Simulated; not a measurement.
Name a neutral molecule of C, F, Si, Sn and H with size of the dipole moment (PBE/def2-TZVPP) between 3.10 and 3.40 D and LUMO energy (ωB97M-V/def2-TZVPP) between 0.45 and 0.75 eV (PBE0-D4/def2-TZVP geometry).

`F[SiH2][CH2][SnH2][F]` (3.15 D, 0.68 eV). Other molecules can fit too; these were computed, each in one conformer that needn't be the lowest.

Wall time of a run on this molecule: PBE0-D4/def2-TZVP relaxation, 38 s. It ran on one NVIDIA H100 GPU, with 2 threads of AMD EPYC 7R13. Shared host and GPU; development build.
